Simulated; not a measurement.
One start relaxed at several levels (unnamed code in def2-TZVP; PBE unrestricted, r2SCAN unrestricted, B3LYP (VWN5) unrestricted, PBE0 unrestricted): [H5OSi2]+, multiplicity 1.

```xyz
8

Si     1.7269    -0.4251     0.2956
O      0.2198    -0.0622     0.0050
Si    -1.4681     0.3457    -0.2497
H      2.1874    -1.6526    -0.2176
H      2.5479     0.5698     1.0446
H     -1.3651     1.7801    -0.6445
H     -1.8348    -0.6108    -1.3029
H     -2.0139     0.0551     1.0695
```
Charge +1, spin multiplicity 1.

Bonds are judged by distance (1.2 times the sum of covalent radii, 1.32 for bridging hydrogen, 1.5 where pieces are held stiffly; atoms across a flat four-ring of two O, N, S or halogen bridges, and doubly bridged s-block atoms, are not joined).

```csv
level,first stationary point,lowering from it (kcal/mol),final structure,point group,O–Si bonds (Å),Si–H bonds (Å),lowest mode (cm⁻¹),"rough cost (core-s, shared machine)"
PBE,minimum,0.0,same bonds,Cs,1.560 to 1.746,1.480 to 1.483,55,200
r2SCAN,minimum,0.0,same bonds,Cs,1.546 to 1.726,1.468 to 1.472,44,400
B3LYP (VWN5),very flat minimum (lowest mode 9i cm⁻¹; its symmetry is not resolved),0.0,same bonds,C1,1.546 to 1.735,1.466 to 1.469,9i,200
PBE0,minimum,0.0,same bonds,Cs,1.542 to 1.726,1.470 to 1.473,37,300
```

No other multiplicity that converged ends lower. At the end point <S²> = 0.00.
